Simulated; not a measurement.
The cluster Si₆C₃. Charge 0, multiplicity 1. Geometry B3LYP-D4/def2-SVP; atoms count from 1.

```tsv
atom	x (Å)	y (Å)	z (Å)
Si1	-0.969	0.586	-1.981
Si2	-1.737	-0.187	1.748
Si3	-2.546	-0.624	-0.632
Si4	1.215	-0.180	-2.028
Si5	2.611	-0.676	0.006
Si6	0.404	1.077	2.171
C7	1.391	0.370	0.836
C8	0.514	-0.088	-0.234
C9	-0.883	-0.278	0.113
```

The restricted singlet is unstable towards broken spin symmetry in Hartree–Fock (as tested in another run); at PBE0-D4/def2-TZVP this wasn't settled. Another isomer (singlet) lies 0.63 eV lower at PBE0-D4/def2-TZVP; other spin states weren't run for this one.

**Question.** Estimate the Mulliken populations from the PBE0/def2-TZVP orbitals of the program.

**Answer.** 
| atom | charge (e) |
| --- | --- |
| Si1 | 0.02 |
| Si2 | 0.02 |
| Si3 | 0.07 |
| Si4 | -0.02 |
| Si5 | 0.16 |
| Si6 | 0.08 |
| C7 | -0.26 |
| C8 | 0.02 |
| C9 | -0.09 |
Mulliken values and Mayer orders depend strongly on the basis.

**Question.** And the Mayer bond orders between bonded heavy atoms (over 0.3)?

**Answer.** Si1–Si3 0.82 (2.40 Å); Si1–Si4 1.08 (2.31 Å); Si1–C9 0.37 (2.27 Å); Si2–Si3 0.63 (2.55 Å); Si2–Si6 0.78 (2.52 Å); Si2–C9 1.12 (1.85 Å); Si3–C9 1.04 (1.86 Å); Si4–Si5 0.70 (2.52 Å); Si4–C8 0.97 (1.93 Å); Si5–C7 1.21 (1.81 Å); Si5–C8 0.37 (2.19 Å); Si6–C7 1.28 (1.80 Å); C7–C8 0.99 (1.46 Å); C8–C9 0.97 (1.45 Å).
